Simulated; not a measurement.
A set of 12 reactions (isomerisation), with CCSD(T)/CBS values in kJ/mol:

| reaction | ΔE |
| --- | --- |
| `B[Si]1([GaH2])CC1` → `B/C=[CH]\[GaH][SiH3]` | -41.8 |
| `BS[SiH](C)Cl` → `S[SiH2]BCCl` | 266.3 |
| `OB[O][SnH3]` → `[BH2][SnH]([OH])[OH]` | 272.0 |
| `F[SiH2][CH2][SnH2][F]` → `C[Si](F)(F)[SnH3]` | -111.6 |
| `CC(F)C(F)(F)CF` → `FCC(CF)C(F)F` | 17.7 |
| `C#CCCC` → `C=C=CCC` | -1.3 |
| `O=C[SiH](O)O` → `O[SiH]1OCO1` | -76.9 |
| `C=C(F)B[SiH3]` → `CC1[SiH2]B1F` | -130.3 |
| `BCOCO` → `BOCCO` | -157.4 |
| `C=C(N)C#N` → `c1cn[nH]c1` | -23.9 |
| `C=C(F)[SiH2]O` → `C[C@H]1O[Si@H]1F` | -101.3 |
| `CCC(C)S` → `CCCCS` | 6.8 |

Calculated with an electronic-structure code (gas phase, PBE0-D4/def2-TZVP geometries, no zero-point term in ΔE). CBS: MP2 limit from def2 TZ/QZ plus the TZ coupled-cluster correction, frozen cores. Functionals use def2-TZVPP. B3LYP here is the variant with VWN-RPA as its local correlation; programs differ in this. def2 core potentials past Kr. For Ga, Sn outer-core shells are correlated without core-valence functions, which leaves a few kJ/mol of doubt a bond. Scalar relativity is left out up to krypton. Each species was taken in one conformer, which may not be the lowest. Close contacts that the SMILES don't draw, and that count in the energies: Cl···B 2.14 Å in `S[SiH2]BCCl`.

(1) Give the mean, mean absolute and largest difference (level minus CCSD(T)/CBS, kJ/mol) for: PBE-D4, r2SCAN-D4, PBE0-D4, B3LYP-D4, ωB97X-V, r2SCAN, PBE0, SCS-MP2/def2-TZVPP, HF/def2-QZVPP, MP2/def2-QZVPP, SCS-MP2/def2-QZVPP, HF/CBS(def2), MP2/CBS(def2), CCSD/CBS(def2). (Best estimate.)

The largest T1 diagnostic in the set is 0.015, for `B[Si]1([GaH2])CC1` (customary mark 0.02).

CCSD(T)/CBS is a level of theory with its own doubt, and the functionals carry their triple-zeta basis error, so these figures describe this set and don't rank the functionals.

Results:

(1) The calculation gave: 
| level | mean | mean absolute | largest |
| --- | --- | --- | --- |
| PBE-D4 | -2.9 | 11.8 | 30.2 |
| r2SCAN-D4 | -1.2 | 9.8 | 21.5 |
| PBE0-D4 | -4.2 | 11.6 | -32.6 |
| B3LYP-D4 | 1.9 | 7.0 | -16.9 |
| ωB97X-V | -1.5 | 5.9 | -20.2 |
| r2SCAN | -1.2 | 9.9 | 21.7 |
| PBE0 | -4.2 | 11.7 | -31.4 |
| SCS-MP2/def2-TZVPP | 1.6 | 4.3 | 9.4 |
| HF/def2-QZVPP | 7.4 | 16.9 | 42.1 |
| MP2/def2-QZVPP | -1.6 | 8.2 | -18.1 |
| SCS-MP2/def2-QZVPP | 1.1 | 4.0 | 10.1 |
| HF/CBS(def2) | 7.4 | 16.8 | -42.0 |
| MP2/CBS(def2) | -1.8 | 8.9 | -19.2 |
| CCSD/CBS(def2) | 0.4 | 2.4 | 6.2 |

Wall times of runs on species here (9 to 15 atoms): PBE-D4/def2-TZVPP single point (24 runs), 1 to 14 s each on 2 to 4 threads, plus one NVIDIA H100 GPU for 4 of the runs; B3LYP-D4/def2-TZVPP single point (24 runs), 1.5 to 12 s each on 2 to 4 threads, plus one NVIDIA H100 GPU for 4 of the runs; MP2/def2-QZVPP single point (24 runs), 3.3 to 52 s each on 2 to 4 threads, plus one NVIDIA H100 GPU for 6 of the runs; PBE0-D4/def2-TZVP vibrational analysis (11 runs), 52 s to 5.3 min each on 2 to 4 threads, plus one NVIDIA H100 GPU for one of the runs. They ran on various AMD EPYC, Arm Neoverse and Intel Xeon processors (where recorded). Some hosts and some GPUs were shared with other jobs. The program was a development build.
